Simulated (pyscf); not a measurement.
This saddle point was located with ωB97X-D3(BJ)/def2-SVP in PySCF.

```xyz
6

O      0.7948     1.3442    -1.1318
Si     0.2080     0.2492    -0.1604
O      1.1795     0.4849     1.0647
O     -1.0110    -0.7839    -0.3727
H      1.4552     1.3136     0.0443
H     -1.2410    -1.3978     0.3354
```

Surface: singlet, charge 0. Lowest wavenumbers (cm⁻¹): 1791i, 289, 305, 370, 527.

Task: Which two sides does it connect, and which bonds change?

Result: `[O]=[Si]([OH])[OH]` <-> `[O]=[Si]([OH])[OH]`, a hydrogen shift read from left to right: H–O broken and H–O formed. At CCSD(T)/def2-TZVPP + ΔMP2(QZVPP) it lies +45.2 kcal/mol from the left side and +45.2 kcal/mol from the right (each side as separated species at their lowest minima found). On one side the descent ends in a point that may be a rotor saddle (no frequency run), 1.3 kcal/mol over the lowest minimum found and 43.7 kcal/mol under the saddle at ωB97X-D3(BJ)/def2-TZVP. At the saddle there is also a short H–Si contact that neither side keeps: the hydrogen passes between two oxygens on the same silicon, in a four-membered ring. This is the saddle that the search found; another between the same sides may lie lower. The CCSD(T) − MP2 part came from the unnamed code, without density fitting, on the same reference.
